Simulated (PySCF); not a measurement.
Static polarisabilities and like-pair C6 coefficients by linear response at CAM-B3LYP/def2-SVPD (PySCF, frozen core in the response, non-relativistic, gas phase), PBE0-D3(BJ)/def2-SVP geometries, one conformer each; atomic units unless stated.

```
label                        species     α    C6
    P           `FC(F)=C(F)C(F)(F)F`  42.4  1008
    Q                `CCCC#CC(=O)OC`  94.3  3632
    R       `C[C@@H]1CC[C@H](CCl)O1`  87.4  3449
    S           `O=CC1=CC=C(CF)C=C1`  98.2  3636
    T  `C=C1C[C@@H](C(=O)O)[C@@H]1C`  89.1  3392
    U         `CC1=CC(C(=O)F)=CC=C1`  96.4  3585
```

**Question.** Estimate the unlike-pair coefficients by the rule C6(AB) = 2·C6(AA)·C6(BB) / [C6(AA)·αB/αA + C6(BB)·αA/αB], and compare with the geometric mean, for PQ, PS, PT, QR, QS, QT, QU and TU.

**Answer.** 
| pair | combination rule | geometric mean | ratio |
| --- | --- | --- | --- |
| PQ | 1890 | 1913 | 0.988 |
| PS | 1878 | 1914 | 0.981 |
| PT | 1832 | 1849 | 0.991 |
| QR | 3535 | 3539 | 0.999 |
| QS | 3631 | 3634 | 0.999 |
| QT | 3509 | 3510 | 1.000 |
| QU | 3607 | 3608 | 1.000 |
| TU | 3483 | 3487 | 0.999 |

The rule is exact for one-pole polarisabilities and never exceeds the geometric mean; the two meet where both partners have the same effective excitation energy. These unlike-pair values are estimates, not computed integrals.

Time and hardware: 6 timed runs behind this (TDDFT CAM-B3LYP/def2-SVPD; inputs of 9 to 19 atoms) took 69 s to 3.3 min of wall time each (median 2.1 min), on one thread of AMD EPYC 7B13 (where recorded). Some hosts were shared with other jobs.
